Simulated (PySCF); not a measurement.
Isomers of C7H9N, one GFN2-xTB conformer each. Single-point energies are computed at PBE0/pcSseg-1 (PySCF, gas phase, no added dispersion term), electronic only.

Question: Rank them by PBE0/pcSseg-1 energy, lowest first (kcal/mol).
A. `[CH2:1]=[C:2](/[CH:3]=[CH:4]\[C:5]#[N:6])[CH2:7][CH3:8]` with C1–C2–C3–C4 -176°, C1–C2–C7–C8 -98°
B. 2,6-lutidine (`c1(cccc(C)n1)C`)
C. `[H]/[N:2]=[CH:3]/[C@:4]12[CH2:5][C@@H:6]3[C@H:7]([CH2:8]1)[C@H:9]23` with N2–C3–C4–C5 136°
D. `[CH3:1][CH2:2][c:3]1[cH:4][cH:5][cH:6][cH:7][n:8]1` with C1–C2–C3–C4 -85°
E. `[NH2:1][CH2:2][c:3]1[cH:4][cH:5][cH:6][cH:7][cH:8]1` with H–N1–C2–C3 59° and -59°, N1–C2–C3–C4 -88°
F. `[CH3:1][NH:2][c:3]1[cH:4][cH:5][cH:6][cH:7][cH:8]1` with C1–N2–C3–C4 -17°
G. `[CH2:1]=[C:2]=[C:3]=[C:4]([CH:5]=[CH2:6])[CH2:7][NH2:8]` with C3–C4–C5–C6 -173°, C3–C4–C7–N8 114°, C4–C7–N8–H -58° and -176°

Answer: B (0.0), D (4.4), F (6.9), E (7.9), A (41.9), C (74.8), G (84.8).

As drawn, the lowest has an aromatic ring, which the highest lacks; the highest has cumulated double bonds, an N–H bond and a C=C bond outside aromatic rings, which the lowest lacks. Neighbours under 2.5 kcal/mol apart (CNc1ccccc1 and NCc1ccccc1) can change places with a better method, another conformer or zero-point energy. GFN2-xTB itself gives, in the same order: 0.0, 5.4, 9.0, 17.3, 55.3, 61.6, 92.0. Both levels put the same isomer lowest; measured from each level's own lowest isomer, the values differ by up to 13.4 kcal/mol (C=C(/C=C\C#N)CC: 55.3 against 41.9).

Q: Which frontier levels, dipoles and rotational constants go with these structures?

A: 
| SMILES | HOMO (eV, PBE0/pcSseg-1) | LUMO (eV) | dipole (D) | A, B, C (MHz) |
| --- | --- | --- | --- | --- |
| Cc1cccc(C)n1 | -7.07 | -0.43 | 1.60 | 3562, 1931, 1272 |
| CCc1ccccn1 | -7.26 | -0.64 | 1.85 | 4684, 1552, 1287 |
| CNc1ccccc1 | -5.67 | 0.08 | 1.96 | 5052, 1533, 1188 |
| NCc1ccccc1 | -6.63 | -0.25 | 1.23 | 4618, 1497, 1238 |
| C=C(/C=C\C#N)CC | -7.27 | -2.07 | 4.00 | 3142, 1630, 1179 |
| [H]/N=C/[C@]12C[C@@H]3[C@H](C1)[C@@H]32 | -7.27 | -0.17 | 1.79 | 4670, 1843, 1648 |
| C=C=C=C(C=C)CN | -6.28 | -1.85 | 1.28 | 3644, 1134, 907.9 |

Cost: 7 timed runs behind this (PBE0/pcSseg-1 NMR shielding; inputs of 17 atoms) took 18 to 38 s of wall time each (median 23 s), on one thread (processor not recorded).
